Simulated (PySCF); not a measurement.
Ga(H)(F)2(AsH3) (AsF₂GaH₄), SMILES [AsH3].[GaH]([F])[F] (of its parts, which are bonded in the computed structure), neutral, multiplicity 1.

Geometry: B3LYP-D3(BJ)/def2-SVP. The structure was generated by enumeration; whether it is a known compound was not checked.

The numbers are results of B3LYP/def2-TZVP (PySCF), not measurements.

Problem. Estimate the frontier levels, gap, dipole moment and polarisability. (Estimate from the structure and the level; the computed values follow.)

Solution. 
- highest occupied level = -8.63 eV
- lowest empty level = -0.81 eV
- orbital gap = 7.83 eV
- dipole moment = 0.966 e·Å
- quadrupole, principal values (traceless, Buckingham form, about the centre of nuclear charge) = -7.44, -1.53, 8.97 D·Å
- mean static polarisability = 58.6 bohr³ (8.68 Å³)
- polarisability, principal values = 52.1, 53.3, 70.3 bohr³
